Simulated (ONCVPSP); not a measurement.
**How hard is this platinum (Pt) ONCV potential?**

* Element: Pt
* Generator: ONCVPSP 4.0.1
* Type: optimised norm-conserving Vanderbilt (ONCV)
* Functional: PBE
* Relativity: non-relativistic
* Frozen core: [Kr] 4d10 4f14
* Valence charge: 18
* Reference configuration: 5s2 5p6 5d8.5 (charge +1.5)
* Partial waves: 5s: rc 1.70 bohr, ncon 4, nbas 7, qcut 8 1/bohr, 1 projector; 5p: rc 1.10 bohr, ncon 4, nbas 9, qcut 6.8 1/bohr, 2 projectors, debl 0.4 Ha; 5d: rc 1.60 bohr, ncon 4, nbas 9, qcut 6.5 1/bohr, 1 projector
* Local potential: polynomial inside 0.95 bohr (lpopt 5, dvloc0 6 Ha)
* Core correction: Teter function fitted to the true core (icmod 2), fcfact 0.4

In the p channel the program set the typed energies aside and used -2.383, 0.250 Ha.

Task: For each optimised wave give the share of its norm inside rc, the residual kinetic energy above qcut (Ha) and the cutoffs (Ha) for errors of 10, 1, 0.1 and 0.01 mHa per electron.

Result:

```json
{"wave": "5s", "norm inside rc": "0.955", "residual KE": "6.4e-07", "10 mHa": "16.8", "1 mHa": "21.8", "0.1 mHa": "25.3", "0.01 mHa": "28.4"}
{"wave": "5p", "norm inside rc": "0.485", "residual KE": "1.5e-02", "10 mHa": "26.1", "1 mHa": "179.3", "0.1 mHa": "225.8", "0.01 mHa": "288.9"}
{"wave": "p projector 2", "norm inside rc": "0.027", "residual KE": "1.9e-03", "10 mHa": "9.0", "1 mHa": "27.1", "0.1 mHa": "177.1", "0.01 mHa": "288.5"}
{"wave": "5d", "norm inside rc": "0.594", "residual KE": "1.8e-04", "10 mHa": "14.7", "1 mHa": "18.5", "0.1 mHa": "23.4", "0.01 mHa": "76.0"}
```

The occupied waves need 179 Ha and 226 Ha for 1 and 0.1 mHa. Note: ghosts flagged at negative energy: s at -102.9 eV; no localised positive-energy state flagged. A true bound ghost makes a file unfit for plane-wave use. 2 of 4 tests not solved or not reliable.

Run time: the ONCVPSP run behind this took 3.8 s of wall time on one thread (processor not recorded).
